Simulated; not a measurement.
[RuCp(mesitylene)]+ (C₁₄H₁₇Ru⁺). Charge 1, multiplicity 1. Geometry r2SCAN-D4/def2-SVP; atoms count from 1.

Cartesian coordinates in Å:
```
C 0.389 -1.222 -2.321
C -0.797 -1.806 -1.765
C -0.419 -2.546 -0.598
C 0.998 -2.417 -0.429
C 1.497 -1.599 -1.496
C 0.893 -0.497 2.985
C 0.354 0.240 1.796
C 1.220 0.982 0.938
C 0.729 1.689 -0.201
C 1.657 2.454 -1.094
C -0.670 1.628 -0.478
C -1.573 0.899 0.353
C -3.038 0.847 0.043
C -1.038 0.207 1.481
Ru 0.078 -0.439 -0.303
H 0.439 -0.602 -3.217
H -1.807 -1.711 -2.165
H -1.093 -3.111 0.048
H 1.593 -2.867 0.367
H 2.539 -1.317 -1.653
H 0.295 -1.391 3.209
H 1.939 -0.795 2.835
H 0.856 0.159 3.870
H 2.297 0.965 1.127
H 1.302 2.460 -2.134
H 2.675 2.042 -1.067
H 1.711 3.502 -0.755
H -1.053 2.109 -1.383
H -3.227 0.972 -1.033
H -3.488 -0.097 0.378
H -3.553 1.668 0.569
H -1.705 -0.407 2.093
```

In the def2 sets Ru takes a core potential; there is no spin–orbit coupling. Single mean-field runs in def2-TZVP are fitted with def2-universal-jkfit.

Q: Estimate the Mulliken populations of the heavy atoms from the PBE0/def2-TZVP orbitals of the program.

A: 
| atom | charge (e) | d electrons |
| --- | --- | --- |
| C1 | -0.13 | – |
| C2 | -0.13 | – |
| C3 | -0.12 | – |
| C4 | -0.13 | – |
| C5 | -0.13 | – |
| C6 | -0.49 | – |
| C7 | 0.20 | – |
| C8 | -0.18 | – |
| C9 | 0.19 | – |
| C10 | -0.48 | – |
| C11 | -0.18 | – |
| C12 | 0.20 | – |
| C13 | -0.49 | – |
| C14 | -0.21 | – |
| Ru15 | 0.25 | 6.62 |
Mulliken values depend strongly on the basis.

Q: And the Mayer bond orders between heavy atoms (over 0.3)?

A: C1–Ru15 0.48 (2.19 Å); C2–Ru15 0.48 (2.18 Å); C3–Ru15 0.48 (2.19 Å); C4–Ru15 0.48 (2.18 Å); C5–Ru15 0.48 (2.19 Å); C7–Ru15 0.41 (2.22 Å); C8–Ru15 0.40 (2.21 Å); C9–Ru15 0.41 (2.23 Å); C11–Ru15 0.40 (2.20 Å); C12–Ru15 0.40 (2.22 Å); C14–Ru15 0.41 (2.20 Å); C1–C2 1.19 (1.43 Å); C1–C5 1.19 (1.43 Å); C2–C3 1.20 (1.43 Å); C3–C4 1.20 (1.43 Å); C4–C5 1.19 (1.43 Å); C6–C7 0.98 (1.50 Å); C7–C8 1.13 (1.43 Å); C7–C14 1.11 (1.43 Å); C8–C9 1.14 (1.43 Å); C9–C10 0.98 (1.50 Å); C9–C11 1.13 (1.43 Å); C11–C12 1.12 (1.43 Å); C12–C13 0.98 (1.50 Å); C12–C14 1.11 (1.43 Å).
